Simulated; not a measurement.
Computed with an electronic-structure code on PBE0-D4/def2-TZVP structures; ΔE is electronic, products minus reactants. CBS: MP2 limit from def2 TZ/QZ plus the TZ coupled-cluster correction, frozen cores. This one scheme is used for every species. DFT in def2-TZVPP. Each species was taken in one conformer, which may not be the lowest.

Consider the silylene formation by 1,1-elimination: `CC[Si](O)(F)F` → F₂ + `CC[Si]O`.

`CC[Si](O)(F)F`:

Z-matrix (Å, degrees):
```
C
C 1 1.529
H 1 1.092 2 111.2
H 1 1.092 2 111.4 3 -120.0
H 1 1.092 2 111.1 3 120.1
Si 2 1.838 1 113.9 3 60.1
H 2 1.095 1 110.6 3 -61.3
H 2 1.095 1 110.7 3 -178.5
F 6 1.590 2 111.2 1 177.6
O 6 1.622 2 109.8 1 -60.3
F 6 1.591 2 111.3 1 61.3
H 10 0.958 6 119.8 2 176.6
```

F₂:

Cartesian coordinates in Å:
```
F -0.358 0.456 -0.371
F 0.358 -0.456 0.371
```

`CC[Si]O`:

Cartesian coordinates in Å:
```
C 0.346 0.908 0.229
C 0.487 -0.581 0.507
Si -0.635 -1.825 -0.421
O -1.561 -0.828 -1.362
H -0.660 1.270 0.464
H 1.040 1.509 0.822
H 0.546 1.143 -0.821
H 1.516 -0.921 0.317
H 0.335 -0.797 1.575
H -1.413 0.122 -1.310
```

| level | ΔE (kcal/mol) |
| --- | --- |
| r2SCAN0-D4 | 259.0 |
| BHLYP | 258.0 |

Task: What does CCSD(T)/CBS give? (Estimate.)

Result: the program gave: +252.9 kcal/mol. The listed levels differ from it by 6.1, 5.1 kcal/mol.

Largest T1 diagnostic among the species: 0.013.

Leaving LDA and LC-ωPBE aside and taking each functional with its dispersion term where it has one, the values, not all of them listed here, spread over 27.7 kcal/mol, from revPBE-D4 to BHLYP-D4. LDA lies +13.8 kcal/mol from PBE without D4. From PBE to PBE0 (25 % exact exchange), in def2-TZVPP and without D4, ΔE moves by +12.6 kcal/mol.

CCSD(T)/CBS has its own doubt, a few kJ/mol and more with outer-core shells, so smaller differences from it don't rank the levels.

Wall times of runs on species here (2 to 12 atoms): revPBE-D4/def2-TZVPP single point (3 runs), 0.25 to 2.2 s each; PBE-D4/def2-TZVPP single point (3 runs), 0.3 to 2.8 s each; PBE0-D4/def2-TZVPP single point (3 runs), 0.25 to 3.4 s each; r2SCAN0-D4/def2-TZVPP single point (3 runs), 0.45 to 6 s each; PBE0-D4/def2-TZVP relaxation (3 runs), 1.4 to 30 s each; PBE0-D4/def2-TZVP vibrational analysis (3 runs), 1.4 s to 3.2 min each. They ran on 2 to 4 threads of Arm Neoverse V2 (where recorded). Some hosts were shared, and the program was a development build.
